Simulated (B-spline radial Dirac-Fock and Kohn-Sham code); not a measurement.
# The N6-O45O45 Auger spectrum of Bk

System: the free berkelium atom, configuration 1s2 2s2 2p6 3s2 3p6 3d10 4s2 4p6 4d10 4f14 5s2 5p6 5d10 5f9 6s2 6p6 6d2 (not the ground configuration).

Input of the calculation (task.json; shells as n, l, electrons):

```json
{"items": [{
  "Z": 97,
  "q": 0,
  "cfg": [[1, 0, 2], [2, 0, 2], [2, 1, 6], [3, 0, 2], [3, 1, 6], [3, 2, 10], [4, 0, 2], [4, 1, 6], [4, 2, 10], [4, 3, 14], [5, 0, 2], [5, 1, 6], [5, 2, 10], [5, 3, 9], [6, 0, 2], [6, 1, 6], [6, 2, 2]],
  "A": 247,
  "rrms": 5.8153,
  "do": ["binding", "quiet", "double"]
}]}
```

Run with: `python xray_run.py task.json out`

These are calculated numbers from a radial atomic solver; the model is relaxed Dirac-Fock hole states (ΔSCF) with Breit and QED corrections and a finite nucleus. The two-hole levels come from diagonalising the Coulomb interaction among the jj configurations; intensities are independent-particle Coulomb rates. Kinetic energies are from the vacuum level. Correlation and solid-state effects are left out. Open outer shells are spectators and are not coupled to the holes.

```
kinetic energy (eV)  J  leading jj holes (weight)  leading LS term (weight)  intensity (%)
              220.0  0                O4O4 (0.97)                ¹S0 (0.56)            7.4
              225.8  2                O4O4 (0.99)                ³F2 (0.56)           21.0
              235.0  4                O4O5 (0.99)                ¹G4 (0.88)           46.9
              235.5  1                O4O5 (1.00)                ³P1 (1.00)            1.1
              236.5  2                O4O5 (0.98)                ³P2 (0.51)            3.3
              238.7  3                O4O5 (1.00)                ³F3 (1.00)            8.5
              243.5  0                O5O5 (0.97)                ³P0 (0.56)            0.6
              247.9  2                O5O5 (1.00)                ¹D2 (0.49)            6.8
              249.9  4                O5O5 (0.99)                ³F4 (0.88)            4.3
```

The strongest line, by its leading LS label ¹G4, lies at 235.0 eV. The mean weight of the leading component is 0.99 in jj and 0.72 in LS coupling, so jj labels describe these levels better.
